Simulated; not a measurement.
Someone proposes this structure and relaxes it. [SbH4]−, start shape: trigonal monopyramidal.

```xyz
5

Sb     0.0000     0.0000    -0.3482
H      0.0000     0.0000     1.3929
H      1.7411     0.0000    -0.3482
H     -0.8706     1.5079    -0.3482
H     -0.8706    -1.5079    -0.3482
```
Charge -1, spin multiplicity 1.

Level of theory: PBE/def2-TZVPD with def2 ECPs, restricted.

After 6 energy evaluations the energy has fallen by 22.2 kcal/mol and the intended bonds are there, in a shape that is four-coordinate with largest angles of 118° and 118°. The end point (C3v): saddle of order 2, 423i, 423i cm⁻¹. The lowest imaginary mode moves mainly H4, H5, H3. The symmetry of the start probably held the run here.
Displaced along the imaginary mode, the structure relaxes by a further 15.4 kcal/mol and now the bonds are those of the previous point, in a shape that is four-coordinate with largest angles of 161° and 99° (now against before: H–Sb 1.73/2.01 against 1.73/1.99 Å; sorted bond angles differing by up to 43°). The end point (C2v): minimum.

Final distances Sb1–H2 1.732 Å, Sb1–H3 1.733 Å, Sb1–H4 2.013 Å, Sb1–H5 2.013 Å; angles at Sb1 84, 84, 84, 84, 99, 161°.

Bonds are judged by distance (1.2 times the sum of covalent radii, 1.32 for bridging hydrogen, 1.5 where pieces are held stiffly; atoms across a flat four-ring of two O, N, S or halogen bridges, and doubly bridged s-block atoms, are not joined).
